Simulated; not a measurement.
Rn9+, 77 electrons, occupied as [Xe] 4f13 5d10 (not the ground configuration).

Method: scalar-relativistic Kohn-Sham, r2SCAN, spin-polarised, spherical densities, finite nucleus; open shells are filled with parallel spins first (spin-orbit coupling, left out, can overturn this in heavy ions); meta-GGA in the generalised Kohn-Sham scheme; Fermi nuclear charge, rms radius 5.6915 fm; computed with a radial shooting solver on a logarithmic mesh with Libxc functionals.

Energy parts (eV):
| part | energy |
|---|---|
| total | -640083.97 |
| kinetic | 733618.14 |
| electron-nucleus | -1594582.56 |
| Hartree | 232166.33 |
| exchange-correlation | -11285.88 |

Orbitals (lengths in bohr, moments of r in powers of bohr; <r^-3> diverges for s and p1/2; r(90%) holds 90 % of the orbital's charge):
orbital,occ.,eigenvalue (eV),r(90%),<r>,<r^-3>,<r^4>
1s up,1,-98817.14,0.0277,0.01504,-,2.787e-07
1s down,1,-98817.14,0.0277,0.01504,-,2.787e-07
2s up,1,-18149.57,0.0985,0.06325,-,0.00003938
2s down,1,-18149.55,0.0985,0.06325,-,0.00003938
2p up,3,-15414.60,0.0948,0.05800,35860,0.00003381
2p down,3,-15414.57,0.0948,0.05800,35860,0.00003381
3s up,1,-4578.891,0.239,0.1630,-,0.001397
3s down,1,-4577.549,0.239,0.1630,-,0.001396
3p up,3,-3802.438,0.248,0.1659,8492,0.001598
3p down,3,-3801.051,0.248,0.1658,8496,0.001597
3d up,5,-3055.524,0.233,0.1506,994.1,0.001231
3d down,5,-3054.468,0.233,0.1506,994.7,0.001230
4s up,1,-1209.841,0.508,0.3555,-,0.02909
4s down,1,-1207.832,0.508,0.3556,-,0.02911
4p up,3,-953.4967,0.548,0.3797,2165,0.03918
4p down,3,-951.5864,0.549,0.3798,2163,0.03923
4d up,5,-670.5548,0.586,0.3959,228.8,0.05052
4d down,5,-668.6650,0.587,0.3961,228.4,0.05065
4f up,7,-363.7030,0.626,0.4008,49.20,0.06588
4f down,6,-361.6736,0.627,0.4013,49.11,0.06642
5s up,1,-336.3234,1.07,0.7588,-,0.5812
5s down,1,-335.7424,1.07,0.7598,-,0.5840
5p up,3,-259.4782,1.21,0.8490,469.9,0.9298
5p down,3,-259.1094,1.21,0.8501,467.5,0.9340
5d up,5,-171.5907,1.45,1.000,40.19,1.896
5d down,5,-171.3695,1.45,1.002,40.01,1.905

The highest occupied level is 5d down at -171.37 eV. The density falls to 0.001 e/bohr^3 at r = 2.37 bohr. The electron density at the nucleus is 4.091e+06 e/bohr^3 (large components only). The spin density at the nucleus is 6.22 e/bohr^3 (1s 0.01, 2s -1.47, 3s -24.73, 4s 13.84, 5s 18.57). Spin moment in Bohr magnetons: 1. Summed over all electrons, <r^2> = 23.55 bohr^2, which gives a Langevin (diamagnetic) susceptibility term of -18.7 x 10^-6 cm^3/mol.

Run time: the run behind this took 0.3 s on one thread (processor not recorded).
